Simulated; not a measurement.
Values are calculated unless marked as measured or tabulated.
Species: Rf2+. Configuration: [Xe] 4f14 5d10 5f14 6p6 7s2 7p2 (not the ground configuration). Level of theory: scalar-relativistic Kohn-Sham, BLYP, spin-polarised, spherical densities, finite nucleus; open shells are filled with parallel spins first (spin-orbit coupling, left out, can overturn this in heavy ions); Fermi nuclear charge, rms radius 5.95 fm (estimated from 0.836 A^(1/3) + 0.57 fm) (a radial shooting solver on a logarithmic mesh with Libxc functionals).

Unscreened Slater integrals over Kohn-Sham orbitals (hartree). They are taken over the spin-up orbitals. Empty in this configuration: 6s.

\begin{tabular}{lr}
integral & value \\ \hline
F0(7p,7p) & 0.27089 \\
F2(7p,7p) & 0.15086 \\
F0(7p,7s) & 0.29932 \\
G1(7p,7s) & 0.16705 \\
F0(7p,5f) & 0.34868 \\
F2(7p,5f) & 0.061748 \\
G2(7p,5f) & 0.015749 \\
G4(7p,5f) & 0.014328 \\
F0(7p,6p) & 0.33545 \\
F2(7p,6p) & 0.092940 \\
G0(7p,6p) & 0.016264 \\
G2(7p,6p) & 0.023157 \\
F0(7p,6s) & 0.34297 \\
G1(7p,6s) & 0.030240 \\
F0(7s,7s) & 0.34720 \\
F0(7s,5f) & 0.43768 \\
G3(7s,5f) & 0.024253 \\
F0(7s,6p) & 0.41598 \\
G1(7s,6p) & 0.049061 \\
F0(7s,6s) & 0.42804 \\
G0(7s,6s) & 0.020014 \\
F0(5f,5f) & 0.99917 \\
F2(5f,5f) & 0.50339 \\
F4(5f,5f) & 0.33197 \\
F6(5f,5f) & 0.24509 \\
F0(5f,6p) & 0.74922 \\
F2(5f,6p) & 0.31734 \\
G2(5f,6p) & 0.18028 \\
G4(5f,6p) & 0.13821 \\
F0(5f,6s) & 0.87129 \\
G3(5f,6s) & 0.25284 \\
F0(6p,6p) & 0.64939 \\
F2(6p,6p) & 0.35722 \\
F0(6p,6s) & 0.70999 \\
G1(6p,6s) & 0.43125 \\
F0(6s,6s) & 0.80205 \\
\end{tabular}

Derived for the open shells (J is the average intra-shell exchange parameter used in DFT+U). 7p: J = F2/5 = 0.03017 hartree.

Cost: the calculation behind this took 0.38 s of wall time on one thread (processor not recorded).
